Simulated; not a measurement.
The protactinium ion Pa86+, 5 electrons, occupied as [He] 2s2 2p1.

Method: non-relativistic Kohn-Sham, PBE, spin-unpolarised, spherical densities, point nucleus; relativity is left out, which matters for an element this heavy; computed with a radial shooting solver on a logarithmic mesh with Libxc functionals.

Energy parts (Ry):
total: -22348.7315
kinetic: 22348.4245
electron-nucleus: -45117.6964
Hartree: 590.0146
exchange-correlation: -169.4743

Orbitals (lengths in bohr, moments of r in powers of bohr; <r^-3> diverges for s and p1/2; r(90%) holds 90 % of the orbital's charge):
orbital  occ.  eigenvalue (Ry)  <r^-3>  r(90%)      <r^2>
1s          2        -8010.003       -  0.0294  0.0003668
2s          2        -1934.625       -   0.102   0.005280
2p          1        -1916.665   29420  0.0903   0.003824

The highest occupied level is 2p at -26078 eV. Virial ratio -V/T = 2.00001. Summed over all electrons, <r^2> = 0.01512 bohr^2, which gives a Langevin (diamagnetic) susceptibility term of -0.012 x 10^-6 cm^3/mol.

Timing: the calculation behind this took 0.03 s of wall time on one thread (processor not recorded).
